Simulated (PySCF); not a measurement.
Structure problem from calculated spectra and properties.

Formula: C4H9ClSi.

- Triplet: lowest triplet excitation (Tamm–Dancoff): 6.52 eV [TDA PBE0/def2-SVPD]
- Polarisability: 86.6 au [PBE0/def2-SVPD]
- Dipole: 1.82 D [PBE0/def2-SVPD]
- 1H NMR: chemical shifts (computed TMS as zero) by class: 4.40 (1 H), 3.84 (3 H), 2.63 (2 H), 2.37 (2 H), 1.86 (1 H) ppm [GIAO PBE0/pcSseg-1]
- 13C NMR: chemical shifts (computed TMS as zero) by class: 55.8 (1 C), 38.5 (2 C), 8.0 (1 C) ppm [GIAO PBE0/pcSseg-1]
- UV, first state: lowest singlet excitation: 7.05 eV (176 nm, f = 0.005) [TDDFT PBE0/def2-SVPD]
- Rotational structure: rotational constants A, B, C: 7.459, 1.015, 0.980 GHz [GFN2-xTB]

The electronic properties come from PySCF, for the isolated species, density fitting. Levels stand in brackets. Isolated species at its GFN2-xTB geometry (one conformer only). NMR values are class means; diastereotopic atoms form classes of their own.

**Question.** Give a SMILES that accounts for the data.

**Answer.** Numbering: `[SiH3:1][C@H:2]1[CH2:3][C@H:4]([Cl:5])[CH2:6]1`. Its formula, C4H9ClSi, gives 1 degree of unsaturation: 1 ring and 0 π bonds in the structure found. 4 carbons fall into 3 classes; from least to most shielded: sp3 C–Cl carbon [C4] (55.8 ppm), four-membered-ring carbon [C3/C6] (38.5 ppm, 2 C), ring sp3 carbon bound to silicon [C2] (8.0 ppm). Hydrogen classes from least to most shielded: 1 H on an sp3 C–Cl carbon, C4 (4.40 ppm), 3 H on an SiH3 silicon, Si1 (3.84 ppm), 2 H on 2 four-membered-ring carbons, C3/C6 (2.63 ppm), 2 H on 2 four-membered-ring carbons, C3/C6 (2.37 ppm), 1 H on an sp3 carbon bound to silicon, C2 (1.86 ppm). The optimised geometry has point group Cs and is an asymmetric top. Structure: `[SiH3][C@H]1C[C@H](Cl)C1`. Computed isomers that give other values at the same levels: `C=C[SiH2][C@H](C)Cl` (13C chemical shifts (computed TMS as zero) by class: 146.5 (1 C), 137.6 (1 C), 46.3 (1 C), 23.8 (1 C) ppm); `C=C(C)C[SiH2]Cl` (13C chemical shifts (computed TMS as zero) by class: 147.8 (1 C), 117.9 (1 C), 33.0 (1 C), 27.5 (1 C) ppm); `C=C(C[SiH3])CCl` (rotational constant A: 3.526 GHz; this holds for the one conformer computed). The assignments are read from this structure; whether some other isomer fits the data as well wasn't checked.

Timing: 5 timed runs behind this (inputs of 15 atoms) needed 18 to 38 s of wall time each (median 32 s), on one thread of Arm Neoverse V1 or Arm Neoverse V2 (where recorded). Of these: PBE0/pcSseg-1 NMR shielding (3 runs), 18 to 34 s each; TDDFT PBE0/def2-SVPD, 32 s. This isn't a like-for-like benchmark. Some hosts were shared with other jobs, which can slow a run.
